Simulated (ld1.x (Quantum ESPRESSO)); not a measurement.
Tm: PAW pseudisation with PBE, scalar-relativistic reference atom.

Tm (Z = 69), PAW, made with ld1.x (Quantum ESPRESSO) 7.5 (PBE, scalar-relativistic). Core [Kr] 4d10 4f13, reference 5s2 5p6 5d0 6s1 6p0 (charge +1). Waves: 5s (bound): rcut 1.70, rcutus 1.90 bohr; 6s (bound): rcut 1.70, rcutus 1.90 bohr; 5p (bound): rcut 2.05, rcutus 2.65 bohr; 6p (bound, empty): rcut 2.05, rcutus 2.65 bohr; 5d (bound, empty): rc 0.80 bohr; 5d channel at 0.05 Ry: rc 0.80 bohr. Local part: all-electron potential smoothed inside 1.45 bohr (lloc = -2). Core correction: Bessel-smoothed model core inside 0.70 bohr. Augmentation charge: BESSEL, radius 0.60 bohr.

All-electron outer shells of the reference configuration (PBE, scalar-relativistic, ld1.x):

```tsv
shell	level (eV)	outermost node (bohr)	outermost maximum (bohr)
5s	-60.11	0.59	1.10
5p	-33.62	0.63	1.26
4f	-9.75	–	0.50
6s	-9.17	1.48	3.09
5d	-6.56	0.72	1.97
6p	-5.50	1.81	4.07
```

(1) Does this generation succeed?

Results:

(1) No. ld1.x (Quantum ESPRESSO) 7.5 stopped with "invmat: error in DGETRF": a PAW channel has rcut = rcutus, so it is not pseudised and its block of the matrix B = ⟨φ|χ⟩ is zero.

The run behind this lasted 0.2 s of wall time on one thread (processor not recorded).
